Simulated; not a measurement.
Values are calculated unless marked as measured or tabulated.
Problem. Species: the astatine ion At75+. Configuration: [Ne]. Code: a radial shooting solver on a logarithmic mesh with Libxc functionals. Model: scalar-relativistic Kohn-Sham, SCAN, spin-polarised, spherical densities, finite nucleus; meta-GGA in the generalised Kohn-Sham scheme; Fermi nuclear charge, rms radius 5.5391 fm. Some entries of the table are withheld. Estimate them.

orbital  occ.  eigenvalue (Ry)  <r^2> (bohr^2)  <r> (bohr)
1s          2              (1)       0.0003246     0.01527
2s          2        -1790.803             (2)         (3)
2p          6        -1602.587        0.004061         (4)

Solution. 
(1) 1s eigenvalue (Ry): -7594.343
(2) 2s <r^2> (bohr^2): 0.004757
(3) 2s <r> (bohr): 0.06337
(4) 2p <r> (bohr): 0.05772

Timing: the calculation behind this took 0.07 s of wall time on one thread (processor not recorded).
